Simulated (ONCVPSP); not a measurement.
Building the ONCV potential for vanadium (PBE, scalar-relativistic).

* Element: vanadium (V)
* Generator: ONCVPSP 4.0.1
* Type: optimised norm-conserving Vanderbilt (ONCV)
* Functional: PBE
* Relativity: scalar-relativistic
* Frozen core: [Ar]
* Valence charge: 5
* Reference configuration: 3d3 (charge +2)
* Partial waves: s scattering state at 0.06 Ha: rc 1.30 bohr, ncon 5, nbas 8, qcut 4.3 1/bohr, 1 projector; p scattering state at 0.38 Ha: rc 1.40 bohr, ncon 3, nbas 6, qcut 6.3 1/bohr, 3 projectors, debl 2.3 Ha; 3d: rc 1.20 bohr, ncon 4, nbas 8, qcut 13.9 1/bohr, 1 projector
* Local potential: polynomial inside 0.75 bohr (lpopt 5, dvloc0 6 Ha)
* Core correction: Teter function, fcfact 1.5, rcfact 1.55

Q: Does this generation succeed?

A: No. ONCVPSP 4.0.1 stopped with "optimize: ERROR ps0norm > uunorm, code will stop": the continuity conditions at rc already need more norm inside rc than the all-electron wave has, so norm conservation cannot be met. It happened in the s channel.

Cost: the ONCVPSP run behind this lasted 0.45 s of wall time on one thread (processor not recorded).
